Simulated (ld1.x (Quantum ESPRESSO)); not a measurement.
Scattering properties, TM potential for cerium (Ce)

cerium (Ce), norm-conserving Troullier–Martins (Kleinman–Bylander form), made with ld1.x (Quantum ESPRESSO) 7.5 (LDA (PZ), scalar-relativistic). Core [Kr] 4d10 5s2, reference 4f1 5p6 5d1 6s2 6p0. Waves: 5p (bound): rc 2.25 bohr; 5d (bound): rc 2.45 bohr; 4f (bound): rc 1.00 bohr; 6s (bound): rc 3.20 bohr. Local part: the s channel. Core correction: a·sin(br)/r model core, default radius (core density twice the valence density).

The phase is arctan(r·u′/u) with u = r·R(r), unwrapped; energies in Ry, scanned from -4 to 5 Ry. A pole is an energy at which the radial function vanishes at the test radius. The pseudo phase is shifted by a multiple of π to meet the all-electron one at the reference energy, and phase errors are pseudo minus all-electron; the curves can meet again beyond the range given. Levels narrower than the energy grid can be missing from the lists of poles.

For each channel, where are the poles, and over which energies does the pseudopotential scatter like the atom?

```tsv
channel	radius (bohr)	reference energy (Ry)	poles, all-electron	poles, pseudo	unbroken range about the reference energy with phases within 0.05 rad	phase error 1 Ry above the reference energy (rad)
s	3.52	-0.29	-2.97, 1.36	0.98, 3.20	-2.9 to 0.8	-0.046
p	3.52	-1.71	-1.64, 2.28	-1.64, 3.70	below -0.6	+0.039
d	3.52	-0.23	0.19, 3.98	0.22	below 0.8	+0.043
f	3.52	-0.41	-0.39, 2.30	-0.39, 4.26	-0.4 to 0.0	+0.245
```

Phases in the p channel:

| E (Ry) | all-electron | pseudo |
| --- | --- | --- |
| -4.00 | 1.416 | 1.417 |
| -3.52 | 1.402 | 1.405 |
| -3.04 | 1.384 | 1.387 |
| -2.56 | 1.355 | 1.360 |
| -2.08 | 1.277 | 1.286 |
| -1.60 | -1.629 | -1.624 |
| -1.12 | -1.799 | -1.780 |
| -0.64 | -1.899 | -1.854 |
| -0.16 | -2.098 | -1.962 |
| 0.32 | -2.874 | -2.200 |
| 0.80 | -4.187 | -2.980 |
| 1.28 | -4.519 | -4.071 |
| 1.76 | -4.639 | -4.423 |
| 2.24 | -4.708 | -4.557 |
| 2.72 | -4.760 | -4.629 |
| 3.20 | -4.811 | -4.676 |
| 3.68 | -4.879 | -4.711 |
| 4.16 | -5.004 | -4.742 |
| 4.64 | -5.425 | -4.774 |

Run time: the run behind this took 2.5 s on one thread (processor not recorded).
